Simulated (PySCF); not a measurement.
In(F)2(Cl)(SH2) (ClF2H2InS), SMILES S.[In]([Cl])([F])[F] (of its parts, which are bonded in the computed structure), neutral, multiplicity 1.

Geometry: PBE0-D3(BJ)/def2-SVP. The def2 effective core potentials stand for the cores of In; spin–orbit coupling is left out.

Computed with PBE0-D3(BJ)/def2-SVP in PySCF.

Frequencies are harmonic and unscaled.

```
mode  ν (cm⁻¹)  IR (km/mol)  moving atoms (share of kinetic energy)
----  --------  -----------  --------------------------------------
1           24          0.1         F 53 %, S 21 %, In 12 %, H 12 %
2           57          1.5         S 38 %, Cl 37 %, In 14 %, F 8 %
3          100          8.3                F 53 %, Cl 31 %, In 14 %
4          125         47.3                          F 81 %, In 9 %
5          147         66.0                         F 68 %, In 22 %
6          198         13.3                         S 72 %, In 21 %
7          224         30.7                                  H 90 %
8          379         44.1                        Cl 77 %, In 17 %
9          458         59.4                                  H 86 %
10         486          4.8                                  H 91 %
11         597         41.8                         F 87 %, In 11 %
12         614         60.1                         F 78 %, In 18 %
13        1192          0.3                                  H 97 %
14        2668         25.1                                  H 97 %
15        2689         30.2                                  H 97 %
```
